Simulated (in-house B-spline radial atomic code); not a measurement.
The outermost shell (largest non-relativistic mean radius) with and without relativity; Dirac values are averaged over j. Computed with an all-electron radial atomic-structure program (B-spline basis): non-relativistic Hartree-Fock and Dirac-Hartree-Fock, averages of the configuration (point nuclei without relativity, finite nuclei with it).

For ions that NIST doesn't list, the configuration is carried over from the isoelectronic series.

```json
{"ion": "Si4+", "configuration": "[He] 2s2 2p6", "outermost shell": "2s", "radius non-relativistic (bohr)": "0.56149", "radius Dirac (bohr)": "0.55962", "radius change (%)": "-0.33221", "level non-relativistic (eV)": "-219.723", "level Dirac (eV)": "-220.52", "spin-orbit splitting (eV)": "-"}
{"ion": "Ni4+", "configuration": "[Ar] 3d6", "outermost shell": "3d", "radius non-relativistic (bohr)": "0.83078", "radius Dirac (bohr)": "0.83359", "radius change (%)": "0.33808", "level non-relativistic (eV)": "-81.276", "level Dirac (eV)": "-80.811", "spin-orbit splitting (eV)": "0.29928"}
{"ion": "As4+", "configuration": "[Ar] 3d10 4s1", "outermost shell": "?", "radius non-relativistic (bohr)": "?", "radius Dirac (bohr)": "?", "radius change (%)": "?", "level non-relativistic (eV)": "?", "level Dirac (eV)": "?", "spin-orbit splitting (eV)": "?"}
{"ion": "Rb4+", "configuration": "[Ar] 3d10 4s2 4p3", "outermost shell": "4p", "radius non-relativistic (bohr)": "1.5364", "radius Dirac (bohr)": "1.528", "radius change (%)": "-0.54645", "level non-relativistic (eV)": "-66.943", "level Dirac (eV)": "-67.172", "spin-orbit splitting (eV)": "1.1685"}
{"ion": "Zr4+", "configuration": "[Ar] 3d10 4s2 4p6", "outermost shell": "4p", "radius non-relativistic (bohr)": "1.3304", "radius Dirac (bohr)": "1.3218", "radius change (%)": "-0.64534", "level non-relativistic (eV)": "-80.301", "level Dirac (eV)": "-80.635", "spin-orbit splitting (eV)": "2.017"}
{"ion": "In4+", "configuration": "[Kr] 4d9", "outermost shell": "?", "radius non-relativistic (bohr)": "?", "radius Dirac (bohr)": "?", "radius change (%)": "?", "level non-relativistic (eV)": "?", "level Dirac (eV)": "?", "spin-orbit splitting (eV)": "?"}
{"ion": "Pr4+", "configuration": "[Xe] 4f1", "outermost shell": "5p", "radius non-relativistic (bohr)": "1.6427", "radius Dirac (bohr)": "1.6179", "radius change (%)": "-1.5077", "level non-relativistic (eV)": "-66.871", "level Dirac (eV)": "-67.655", "spin-orbit splitting (eV)": "3.6836"}
{"ion": "Bi4+", "configuration": "[Xe] 4f14 5d10 6s1", "outermost shell": "?", "radius non-relativistic (bohr)": "?", "radius Dirac (bohr)": "?", "radius change (%)": "?", "level non-relativistic (eV)": "?", "level Dirac (eV)": "?", "spin-orbit splitting (eV)": "?"}
{"ion": "Po4+", "configuration": "[Xe] 4f14 5d10 6s2", "outermost shell": "6s", "radius non-relativistic (bohr)": "2.1288", "radius Dirac (bohr)": "1.9188", "radius change (%)": "-9.8615", "level non-relativistic (eV)": "-50.824", "level Dirac (eV)": "-57.016", "spin-orbit splitting (eV)": "-"}
{"ion": "Am4+", "configuration": "[Rn] 5f5", "outermost shell": "6p", "radius non-relativistic (bohr)": "1.7195", "radius Dirac (bohr)": "1.6259", "radius change (%)": "-5.4432", "level non-relativistic (eV)": "-65.167", "level Dirac (eV)": "-69.309", "spin-orbit splitting (eV)": "13.272"}
{"ion": "Bh4+", "configuration": "[Rn] 5f14 6d3", "outermost shell": "6d", "radius non-relativistic (bohr)": "1.7771", "radius Dirac (bohr)": "1.8218", "radius change (%)": "2.5164", "level non-relativistic (eV)": "-49.733", "level Dirac (eV)": "-47.314", "spin-orbit splitting (eV)": "1.9514"}
{"ion": "Ts4+", "configuration": "[Rn] 5f14 6d10 7s2 7p1", "outermost shell": "7p", "radius non-relativistic (bohr)": "2.5326", "radius Dirac (bohr)": "2.3336", "radius change (%)": "-7.8598", "level non-relativistic (eV)": "-41.475", "level Dirac (eV)": "-44.878", "spin-orbit splitting (eV)": "12.135"}
```

(1) Fill in the row of As4+.

(2) Fill in the row of In4+.

(3) Fill in the row of Bi4+.

Results:

(1) outermost shell: 4s; radius non-relativistic (bohr): 1.7356; radius Dirac (bohr): 1.7111; radius change (%): -1.4119; level non-relativistic (eV): -60.913; level Dirac (eV): -61.803.

(2) outermost shell: 4d; radius non-relativistic (bohr): 1.0983; radius Dirac (bohr): 1.105; radius change (%): 0.60944; level non-relativistic (eV): -75.210; level Dirac (eV): -74.306; spin-orbit splitting (eV): 1.0025.

(3) outermost shell: 6s; radius non-relativistic (bohr): 2.2112; radius Dirac (bohr): 1.991; radius change (%): -9.9565; level non-relativistic (eV): -48.544; level Dirac (eV): -54.524.

Run times: 24 timed runs behind this needed 0.02 to 2.7 s of wall time each (median 0.39 s), on one thread (processor not recorded).
